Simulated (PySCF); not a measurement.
Species: C₂H₆B₂F₂.
Numbering: `[CH3:1][BH:2][CH2:3][B:4]([F:5])[F:6]` (hydrogens: H7, H8, H9 on C1; H10 on B2; H11, H12 on C3)

Computed with PBE0-D3(BJ)/def2-SVP geometry optimisation, gas phase in PySCF.

Problem. Give the optimised bond lengths and angles.

Solution. 
```csv
bond,length (Å)
C1–B2,1.560
B2–C3,1.569
C3–B4,1.557
"B4–F5, B4–F6",1.322
C1–H7,1.109
"C1–H8, C1–H9",1.100
B2–H10,1.214
"C3–H11, C3–H12",1.101
```

Bonds in one row agree within 0.01 Å and their mean is given. A selection of angles:
```csv
angle,degrees
B2–C1–H7,104.9
B2–C1–H8,113.9
B2–C1–H9,114.8
H7–C1–H8,105.6
H7–C1–H9,106.8
H8–C1–H9,110.2
C1–B2–C3,122.2
C1–B2–H10,119.5
C3–B2–H10,118.2
B2–C3–B4,105.9
B2–C3–H11,110.5
B4–C3–H11,107.0
B4–C3–H12,109.1
H11–C3–H12,112.1
C3–B4–F5,121.7
F5–B4–F6,115.9
```

Torsions: C1–B2–C3–B4 -87° (synclinal); B2–C3–B4–F5 85° (synclinal). The mirror-image conformer, all signs reversed, is as good.

B2 (three-coordinate boron) is planar (angles 122.2°, 119.5° and 118.2°, sum 360.0°, 0.00 Å off the plane of its three neighbours). B4 (three-coordinate boron) is planar (angles 122.3°, 121.7° and 115.9°, sum 360.0°, 0.01 Å off the plane of its three neighbours).

Point group: C1 (no symmetry element, even within 0.4 Å). Stationary, but not proved a minimum. The numbers are those of one conformer.

Time: 45 s; peak memory 0.46 GiB. Hardware: one thread of an Arm Neoverse V1, no GPU, shared host. These figures are those of the optimisation.
